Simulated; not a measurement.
Values are calculated unless marked as measured or tabulated.
Ionisation ladder of erbium, from Er XXIII to Er XLIV. Each ion is in the ground configuration listed by NIST, and IE = E(next ion) - E(this ion). Level of theory: scalar-relativistic Kohn-Sham, BLYP, spin-polarised, spherical densities, finite nucleus; open shells are filled with parallel spins first (spin-orbit coupling, left out, can overturn this in heavy ions); Fermi nuclear charge, rms radius 5.2516 fm (a radial shooting solver on a logarithmic mesh with Libxc functionals).

species,configuration,"IE, Delta-SCF (eV)",<r> HOMO (bohr),"IE, NIST (eV)",kind,error (eV)
Er XXIII,[Kr] 4d10,773.67,0.521,770,theory,+3.7
Er XXIV,[Kr] 4d9,815.61,0.516,810,theory,+5.6
Er XXV,[Kr] 4d8,858.05,0.510,853,theory,+5.1
Er XXVI,[Kr] 4d7,900.95,0.506,899,theory,+1.9
Er XXVII,[Kr] 4d6,944.26,0.501,943,theory,+1.3
Er XXVIII,[Kr] 4d5,999.77,0.495,989,theory,+10.8
Er XXIX,[Kr] 4d4,1045.1,0.491,1046,theory,-0.9
Er XXX,[Kr] 4d3,1090.9,0.486,1092,theory,-1.1
Er XXXI,[Kr] 4d2,1137.1,0.482,1142,theory,-4.9
Er XXXII,[Kr] 4d1,1183.7,0.478,1188,theory,-4.3
Er XXXIII,[Kr],1389.6,0.472,1370,theory,+19.6
Er XXXIV,[Ar] 3d10 4s2 4p5,1436.2,0.469,1416,theory,+20.2
Er XXXV,[Ar] 3d10 4s2 4p4,1482.5,0.466,1468,theory,+14.5
Er XXXVI,[Ar] 3d10 4s2 4p3,1542.5,0.463,1516,theory,+26.5
Er XXXVII,[Ar] 3d10 4s2 4p2,1590.7,0.460,1625,theory,-34.3
Er XXXVIII,[Ar] 3d10 4s2 4p1,1638.3,0.457,1678,theory,-39.7
Er XXXIX,[Ar] 3d10 4s2,1813.5,0.444,1803,theory,+10.5
Er XL,[Ar] 3d10 4s1,1868.3,0.442,1858.5,semi-emp.,+9.8
Er XLI,[Ar] 3d10,3174.5,0.197,3157,theory,+17.5
Er XLII,[Ar] 3d9,3287.0,0.196,3265,theory,+22.0
Er XLIII,[Ar] 3d8,3400.5,0.194,3381,theory,+19.5
Er XLIV,[Ar] 3d7,3514.9,0.192,3505,theory,+9.9

Reference values: NIST Atomic Spectra Database (exp. = measured, semi-emp. = semi-empirical, theory = theoretical value adopted there). The ionisation energy per charge of the ion left behind rises most, in proportion, at Er XLI ([Ar] 3d10), from 46.707 to 77.428 eV. Open shells are spherical and high-spin; term and fine-structure splittings are not resolved. Spin-orbit splitting is averaged out at the scalar-relativistic level.

Time and hardware: 23 timed runs behind this needed 0.14 to 0.2 s of wall time each (median 0.17 s), on one thread (processor not recorded).
